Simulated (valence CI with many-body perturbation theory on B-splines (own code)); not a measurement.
**Hyperfine factors and g values of Fl XXXIV**

Calculated by relativistic CI+MBPT: three valence electrons over a frozen Dirac-Fock core [Xe] 4f14 5d10, radial functions for each j: 7 s, 7 p, 7 d, 7 f, 4 g, 2 h, with the one-electron correlation potential Σ1 (screened to all orders), the two-electron term Σ2, the three-electron term Σ3, Breit, model QED; selected single and double excitations, second order for the rest, scaled by the run's own slope (own B-spline code, finite nucleus).

No measured spectrum was set against this ion. As an estimate, large intervals hold to a few tenths of a per cent, small ones and those within an open d or f shell to about a per cent. Excitations out of the core, of the other parity, are not computed and may begin above about 169 eV (a cautious bound); beyond it only levels of the ground parity were kept, without lifetimes. The start configuration was taken from a lighter ion of the sequence.

A/g_I is the dipole constant over the nuclear g factor μ/I (μ in nuclear magnetons, uniformly magnetised nucleus), B/Q the quadrupole constant per barn. Both hold the static response of the core; the bare values leave it out. Large factors of s and p1/2 electrons are usually good to 5 to 10 %; those of open d and f shells near neutrality can be off by tens of per cent, and small factors of p3/2, d and f electrons come from cancelling terms and can be off by a factor of two or in sign, in half-filled shells by more. B is blank for J = 1/2, where it vanishes, and for nearly pure S terms. Energies count from the lowest level.

Levels are named by their leading jj configuration (3d3/2^4 stands for four electrons in 3d with j = 3/2), which in mixed levels can hold well under half, so a name can repeat and another be missing. Letters in brackets count levels of one name in rising energy.

```tsv
Level	E (eV)	g	A/g_I (MHz)	A/g_I bare	B/Q (MHz/b)	B/Q bare
(5f5/2^3) J=9/2	0.000	0.814	7260	6750	922	774
(5f5/2^3) J=3/2	3.466	0.801	7260	6600	-479	-418
(5f5/2^3) J=5/2	5.789	0.801	7490	6780	671	535
(5f5/2^2 5f7/2) J=11/2 [a]	9.033	0.979	4550	5160	2960	2050
(5f5/2^2 5f7/2) J=9/2 [a]	10.953	0.998	4260	5240	-2720	-2110
(5f5/2^2 5f7/2) J=5/2 [a]	12.155	0.996	4270	4860	-5670	-4300
(5f5/2^2 5f7/2) J=3/2 [a]	12.235	1.272	-279	2640	-3090	-2520
(5f5/2^2 5f7/2) J=13/2	12.275	1.006	4110	5120	9480	6810
(5f5/2^2 5f7/2) J=7/2 [a]	12.472	0.989	4400	5280	-6410	-4800
(5f5/2^2 5f7/2) J=7/2 [b]	13.947	1.070	3060	4140	3080	2010
(5f5/2^2 5f7/2) J=15/2	14.046	1.023	3810	5060	16300	11700
(5f5/2^2 5f7/2) J=5/2 [b]	14.977	1.097	2650	4350	6190	4710
(5f5/2^2 5f7/2) J=1/2	15.039	0.232	16800	14100		
(5f5/2^2 5f7/2) J=3/2 [b]	15.061	1.053	3440	4960	2010	1690
(5f5/2^2 5f7/2) J=11/2 [b]	15.338	1.040	3510	4670	6550	4370
(5f5/2^2 5f7/2) J=9/2 [b]	16.540	1.074	2970	4360	6990	4840
(5f5/2 5f7/2^2) J=13/2 [a]	19.662	1.048	3440	4300	6680	4790
(5f5/2^2 6s) J=7/2	21.071	0.705	-270000	-256000	7560	5910
(5f5/2^2 5f7/2) J=7/2 [c]	21.434	1.208	789	3110	9190	6500
(5f5/2 5f7/2^2) J=9/2 [a]	21.465	1.074	3020	4430	-4350	-3110
(5f5/2 5f7/2^2) J=15/2	22.026	1.079	2920	4220	12000	8430
(5f5/2 5f7/2^2) J=11/2 [a]	22.140	1.096	2630	3830	1450	729
(5f5/2 5f7/2^2) J=7/2 [a]	22.237	1.110	2390	4010	-1270	-961
(5f5/2^2 6s) J=9/2	22.341	0.983	271000	259000	7920	6200
(5f5/2 5f7/2^2) J=3/2 [a]	22.492	1.280	-375	1680	-1240	-770
(5f5/2^2 6s) J=3/2	23.316	0.525	-489000	-467000	-3330	-2560
(5f5/2 5f7/2^2) J=5/2 [a]	23.668	1.176	1420	3300	-6690	-4980
(5f5/2 5f7/2^2) J=9/2 [b]	23.762	1.096	2660	3670	4570	3250
(5f5/2^2 6s) J=5/2	24.246	1.059	485000	463000	-4900	-3770
(5f5/2 5f7/2^2) J=1/2	24.523	0.424	14600	12000		
(5f5/2 5f7/2^2) J=11/2 [b]	24.685	1.090	2730	4300	1970	1340
(5f5/2 5f7/2^2) J=13/2 [b]	25.095	1.053	3360	4560	8150	6130
(5f5/2 5f7/2^2) J=3/2 [b]	25.562	1.004	4080	4890	5780	4070
(5f5/2 5f7/2^2) J=17/2	25.615	1.056	3290	4420	21900	16000
(5f5/2 5f7/2^2) J=5/2 [b]	26.207	0.979	4610	5650	-650	-287
(5f5/2 5f7/2^2) J=7/2 [b]	27.430	1.141	1940	2520	15600	11400
(5f5/2 5f7/2^2) J=9/2 [c]	28.496	1.079	2950	4530	3420	2670
(5f5/2^2 6s) J=1/2	29.622	2.221	2410000	2300000		
(5f5/2 5f7/2^2) J=7/2 [c]	29.628	1.060	3160	4830	4230	3110
(5f7/2^3) J=15/2	31.147	1.096	2650	3620	10100	7320
```

The run behind this needed 83 s on one thread of Intel Xeon at 2.3 GHz. The host was shared with other jobs, which can slow a run.
